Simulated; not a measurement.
Question: The berkelium ion Bk12+ is in [Hg] 5f(5/2: 3, 7/2: 0) 6p(1/2: 2, 3/2: 0). All-electron calculation, Dirac Kohn-Sham, PBE, spin-unpolarised, spherical densities, finite nucleus; Fermi nuclear charge, rms radius of each element as measured or else 0.836 A^(1/3) + 0.57 fm. Program: a radial shooting solver on a logarithmic mesh with Libxc functionals. Sub-shells are occupied by j as written (lower j first in brackets). One electron is removed from 6s1/2, 6p1/2, 5f5/2, 5d5/2 in turn, with full relaxation. Which removal costs least, and what does each cost?

Answer: 5f5/2 204.66 eV; 6p1/2 215.13 eV; 6s1/2 241.74 eV; 5d5/2 328.24 eV. The 5f5/2 electron leaves first.

Time and hardware: 5 timed runs behind this took 0.19 to 0.2 s of wall time each (median 0.19 s), on one thread (processor not recorded).
